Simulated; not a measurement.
beryllium atom (Be), singlet.

The program was given this input:
Input:
```yaml
crystal:
  periodic: [false, false, false]
  atoms:
    - {symbol: Be, position_ang: [0.00000000, 0.00000000, 0.00000000]}
basis:
  gaussian:
    orbitals: 6-31G__.json
hamiltonian:
  xc: pbe
  dispersion: d4
```
The basis file holds 6-31G** in the JSON format of the Basis Set Exchange.

Task: Estimate the total energy that PBE-D4/6-31G** run with an electronic-structure code returns for this input.

Result: -14.6255 Eh

Task: Estimate the number of basis functions that PBE-D4/6-31G** returns for this input.

Result: 15
